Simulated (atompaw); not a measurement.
Cutoff test, Au, PAW (atompaw)

* Element: Au
* Generator: atompaw 4.2.0.5
* Type: PAW
* Functional: PBE
* Relativity: scalar-relativistic
* Frozen core: [Xe] 4f14
* Valence charge: 11
* Reference configuration: 5d10 6s1 6p0
* Partial waves: 6s (bound): rc 3.00 bohr; 6s channel at -0.05 Ry: rc 3.00 bohr; 6p (bound, empty): rc 3.00 bohr; 6p channel at 0.4 Ry: rc 3.00 bohr; 5d (bound): rc 2.30 bohr; 5d channel at 1 Ry: rc 3.00 bohr
* Local potential: vpsmatchnc scheme with l = 3 at 0 Ry, radius 2.55 bohr
* Core correction: smooth core density matched at 2.45 bohr
* Augmentation charge: sinc compensation charge, radius 2.40 bohr; PAW radius 3.00 bohr; waves and projectors: custom rrkj gramschmidtortho

The pseudo-atom Hamiltonian at the reference potential is diagonalised in spherical Bessel functions j_l(qr) that vanish at 20 bohr, with q² up to the cutoff. All-electron valence levels (Ry): 6s -0.4235, 6p -0.0566, 5d -0.5055.

Q: How do the lowest levels (Ry) of each channel move with the cutoff, and are there ghosts?

A:

```csv
cutoff (Ry),s #1,s #2,p #1,d #1,f #1,Σ f·Δε (mRy)
8,-0.5076,-0.4234,-0.0565,-0.3432,0.1145,1622.3
12,-5.2833,-0.4235,-0.0565,-0.4538,0.1145,516.4
18,-8.0152,-0.4235,-0.0565,-0.5042,0.1145,12.2
25,-8.6334,-0.4235,-0.0565,-0.5049,0.1145,5.5
35,-8.8930,-0.4235,-0.0565,-0.5054,0.1145,0.5
45,-8.9245,-0.4235,-0.0565,-0.5054,0.1145,0.3
400,-8.9295,-0.4235,-0.0565,-0.5055,0.1145,0.0
```

Result: ghost state, extra bound levels that the all-electron valence spectrum of the same l lacks: s at -121.5 eV (a true bound ghost makes a file unfit for plane-wave use); 10 mRy is reached at 21 Ry and 1 mRy at 35 Ry.

Timing: the atompaw run behind this took 23 s of wall time on one thread (processor not recorded).
